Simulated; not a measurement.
`OCCOCCO` + `BO` → `BOCCO` + `OCCO`  (substitution at a C–O bond)

Program: an electronic-structure code. Geometries: PBE0-D4/def2-TZVP. ΔE: electronic, gas phase. CCSD(T)/CBS adds triple-zeta CCSD(T) − MP2 to the extrapolated MP2 energy (def2 sets, frozen cores). This one scheme is used for every species. Functionals use def2-TZVPP. Each species was taken in one conformer, which may not be the lowest.

(1) Is it downhill or uphill in electronic energy at CCSD(T)/CBS, and by how much? (An estimate is asked.)

(2) What do these levels give: r2SCAN-D4, ωB97M-V, PBE0, HF/def2-TZVPP, CCSD(T)/def2-TZVPP, HF/def2-QZVPP? (An estimate is asked.)

Largest T1 diagnostic among the species: 0.014.

Results:

(1) Computed: Uphill: ΔE = +0.11 eV.

(2) The program gave: r2SCAN-D4 0.11, ωB97M-V 0.12, PBE0 0.09, HF/def2-TZVPP 0.13, CCSD(T)/def2-TZVPP 0.12, HF/def2-QZVPP 0.13 eV.

Wall-clock times of runs on species here: CCSD(T)/def2-QZVPP single point (2 runs), 20 to 37 s each. They ran on 2 threads of AMD EPYC 7R13 (where recorded), plus one NVIDIA H100 GPU for one of the runs. Some shared hosts and GPUs; development build.
